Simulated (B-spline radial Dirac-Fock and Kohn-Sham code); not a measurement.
How the binding energies of Ds⁴¹⁺ add up

System: the Ds⁴¹⁺ ion, [Xe] 4f14 5d1 (predicted ground configuration); nuclear rms radius 6.0522 fm (A = 282).

Input file task.json (cfg lists n, l and occupation; rrms is the nuclear radius in fm):

```json
{"items": [{
  "Z": 110,
  "q": 41,
  "cfg": [[1, 0, 2], [2, 0, 2], [2, 1, 6], [3, 0, 2], [3, 1, 6], [3, 2, 10], [4, 0, 2], [4, 1, 6], [4, 2, 10], [4, 3, 14], [5, 0, 2], [5, 1, 6], [5, 2, 1]],
  "A": 282,
  "rrms": 6.0522,
  "do": ["binding"]
}]}
```

Launch: `python xray_run.py task.json out`

The computed values come from a B-spline atomic structure program: multi-electron Dirac-Fock with separately optimised hole states, Breit and Lamb-shift corrections added in first order. No correlation. Energies are counted from the vacuum level.

All terms are in eV, carry their sign (relaxation lowers the binding energy) and add up to the binding energy; ⟨r⟩ is the mean radius of the orbital in the initial state.

```tsv
subshell	−ε (Koopmans)	relaxation	Gaunt	retardation	self-energy	vacuum polarisation	binding energy	⟨r⟩ (bohr)
K	184693.1	-106.16	-1020.26	98.86	-746.55	252.09	183171.1	0.010
L1	38580.2	-54.62	-140.30	12.03	-141.05	47.87	38304.1	0.042
L2	37524.5	-62.37	-230.38	16.96	-29.20	11.16	37230.7	0.033
L3	27731.8	-51.03	-127.55	33.81	-12.60	-1.27	27573.2	0.046
M1	11430.8	-24.88	-31.23	3.02	-32.72	11.59	11356.6	0.110
M2	10932.5	-27.00	-49.29	2.87	-7.67	3.02	10854.4	0.102
M3	8549.6	-21.40	-26.89	7.46	-3.72	-0.42	8504.7	0.125
M4	7786.5	-25.49	-21.30	2.30	1.66	-0.46	7743.2	0.107
M5	7371.6	-23.84	-15.37	2.50	0.70	-0.42	7335.1	0.113
N1	4256.5	-6.83	-8.85	0.92	-9.41	3.36	4235.7	0.235
N2	4015.0	-7.22	-13.61	0.81	-2.05	0.86	3993.8	0.231
N3	3322.0	-5.02	-6.99	2.11	-0.97	-0.15	3311.0	0.270
N4	2947.4	-5.65	-4.87	0.50	0.53	-0.16	2937.7	0.262
N5	2831.1	-5.10	-3.31	0.57	0.27	-0.14	2823.4	0.272
N6	2347.3	-6.34	-1.44	0.03	0.56	-0.12	2340.0	0.250
N7	2313.1	-6.01	-0.69	0.05	0.43	-0.12	2306.8	0.255
O1	2015.7	-0.94	-3.05	0.32	-3.13	1.12	2010.0	0.446
O2	1897.2	-1.02	-4.44	0.26	-0.66	0.29	1891.6	0.450
O3	1665.2	-0.67	-2.36	0.75	-0.31	-0.06	1662.6	0.510
O4,5	1478.8	-0.59	-1.27	0.22	0.13	-0.05	1477.2	0.535
```

For the deepest level, K (1s), the Breit terms make up -0.503 % of the binding energy, QED -0.270 % and orbital relaxation -0.058 %.

Spin-orbit splittings: 2p 9657.5 eV, 3p 2349.8 eV, 3d 408.1 eV, 4p 682.8 eV, 4d 114.4 eV, 4f 33.17 eV, 5p 229.0 eV.
